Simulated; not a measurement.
Reactions of CH$_{3}$FSSn, SMILES `C[S][Sn][F]`.

Program: an electronic-structure code. Geometries: PBE0-D4/def2-TZVP. ΔE: electronic, gas phase. CCSD(T)/CBS is the MP2 limit (def2-TZVPP, def2-QZVPP) plus CCSD(T) − MP2 in def2-TZVPP, frozen cores. This one scheme is used for every species. Elements past krypton have def2 core potentials. For Sn outer-core shells are correlated without core-valence functions, which leaves a few kJ/mol of doubt a bond. One conformer a species, not always the lowest.

```tsv
reaction	CCSD(T)/CBS(def2) (kcal/mol)
`C[S][Sn][F]` + `CNC` → `C[N](C)[Sn][F]` + CH₃SH	9.8
`C[S][Sn][F]` + `CO[SiH](O)[SiH3]` → `C[O][Sn][S]C` + `O[SiH](F)[SiH3]`	2.6
`C[S][Sn][F]` + HCl → `[F][Sn][Cl]` + CH₃SH	-8.1
`C[S][Sn][F]` + `B1CN[SiH2]1` → `CN1CB[SiH2]1` + `[F][Sn][SH]`	?
`C[S][Sn][F]` + `BO[SiH2]S` → `BO[SiH2]SC` + `[F][Sn][SH]`	-0.1
`C[S][Sn][F]` + H₂O → `[OH][Sn][F]` + CH₃SH	?
`C[S][Sn][F]` + H–F → `[F][Sn][F]` + CH₃SH	?
`C[S][Sn][F]` + `N[Si]N` → `[NH2][Sn][F]` + `CS[Si]N`	10.7
`C[S][Sn][F]` + CH₃SH → `C[S][Sn][S]C` + H–F	4.3
```

Problem. Fill in the missing values. (Best estimate.)

Solution. The program gave: `C[S][Sn][F]` + `B1CN[SiH2]1` → `CN1CB[SiH2]1` + `[F][Sn][SH]`: +2.4 kcal/mol; `C[S][Sn][F]` + H₂O → `[OH][Sn][F]` + CH₃SH: +8.2 kcal/mol; `C[S][Sn][F]` + H–F → `[F][Sn][F]` + CH₃SH: -1.7 kcal/mol.

Largest T1 diagnostic: 0.018, for `[OH][Sn][F]`.

Wall-clock times of runs on species here: PBE0-D4/def2-TZVP vibrational analysis (19 runs), 0.8 s to 5 min each. They ran on 2 to 4 threads of various AMD EPYC, Arm Neoverse and Intel Xeon processors (where recorded), plus one NVIDIA H100 GPU for one of the runs. Some shared hosts and GPUs; development build.
